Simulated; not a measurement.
The numbers below are computed, except where a source is named.
Yb, configuration [Xe] 4f14 6s2. Code: a radial shooting solver on a logarithmic mesh with Libxc functionals. Model: Dirac Kohn-Sham, PBE, spin-unpolarised, spherical densities, finite nucleus; Fermi nuclear charge, rms radius 5.3108 fm.

Unscreened Slater integrals over Kohn-Sham orbitals (cm^-1). Large and small components are both included. Empty in this configuration: 6p1/2.

F0(4f7/2,4f7/2): 262400
F2(4f7/2,4f7/2): 120470
F4(4f7/2,4f7/2): 74847
F6(4f7/2,4f7/2): 53651
F0(4f7/2,4f5/2): 265810
F2(4f7/2,4f5/2): 122310
F4(4f7/2,4f5/2): 76039
G2(4f7/2,4f5/2): 121950
G4(4f7/2,4f5/2): 75827
G6(4f7/2,4f5/2): 54369
F0(4f7/2,6s1/2): 66331
G3(4f7/2,6s1/2): 2147.1
F0(4f7/2,5p3/2): 160130
F2(4f7/2,5p3/2): 52678
G2(4f7/2,5p3/2): 28308
G4(4f7/2,5p3/2): 21343
F0(4f7/2,6p1/2): 48097
G4(4f7/2,6p1/2): 894.26
F0(4f5/2,4f5/2): 269310
F2(4f5/2,4f5/2): 124230
F4(4f5/2,4f5/2): 77285
F0(4f5/2,6s1/2): 66436
G3(4f5/2,6s1/2): 2003.5
F0(4f5/2,5p3/2): 161080
F2(4f5/2,5p3/2): 52186
G2(4f5/2,5p3/2): 27349
G4(4f5/2,5p3/2): 20749
F0(4f5/2,6p1/2): 48143
G2(4f5/2,6p1/2): 969.89
F0(6s1/2,6s1/2): 50525
F0(6s1/2,5p3/2): 63841
G1(6s1/2,5p3/2): 4772.8
F0(6s1/2,6p1/2): 41345
G1(6s1/2,6p1/2): 24595
F0(5p3/2,5p3/2): 133080
F2(5p3/2,5p3/2): 71013
F0(5p3/2,6p1/2): 46976
G2(5p3/2,6p1/2): 1677.3
F0(6p1/2,6p1/2): 36079

Time and hardware: the run behind this took 0.26 s (wall time) on one thread (processor not recorded).
